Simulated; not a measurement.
Reactions of `C[CH2][Ge][OH]`.

Calculated with an electronic-structure code (gas phase, PBE0-D4/def2-TZVP geometries, no zero-point term in ΔE). CCSD(T)/CBS adds triple-zeta CCSD(T) − MP2 to the extrapolated MP2 energy (def2 sets, frozen cores). This one scheme is used for every species. Functionals use def2-TZVPP. Elements past krypton have def2 core potentials. For Ge, In, Se outer-core shells are correlated without core-valence functions, which leaves a few kJ/mol of doubt a bond. Scalar relativity is left out up to krypton. One conformer a species, not always the lowest.

```csv
reaction,CCSD(T)/CBS(def2) (kcal/mol)
`C[CH2][Ge][OH]` + `C=CN[SiH3]` → `C=CN(C)[SiH3]` + `[CH3][Ge][OH]`,3.3
`C[CH2][Ge][OH]` + H–F → `CCF` + `[OH][GeH]`,?
`C[CH2][Ge][OH]` + H–F → `[OH][Ge][F]` + ethane,-35.8
`C[CH2][Ge][OH]` + `[SeH][InH2]` → `C[Se][InH2]` + `[CH3][Ge][OH]`,0.8
`C[CH2][Ge][OH]` + `C[SeH]` → `CC[Se]C` + `[OH][GeH]`,7.4
```

(1) Fill in the missing values. (Estimate.)

Largest T1 diagnostic: 0.016, for `[OH][GeH]`.

Answers

(1) The calculation gave: `C[CH2][Ge][OH]` + H–F → `CCF` + `[OH][GeH]`: +18.2 kcal/mol.

Wall times of runs on species here: PBE0-D4/def2-TZVP vibrational analysis (13 runs), 1.2 s to 7.5 min each. They ran on 2 to 4 threads of various AMD EPYC, Arm Neoverse and Intel Xeon processors (where recorded), plus one NVIDIA H100 GPU for one of the runs. Some shared hosts and GPUs; development build.
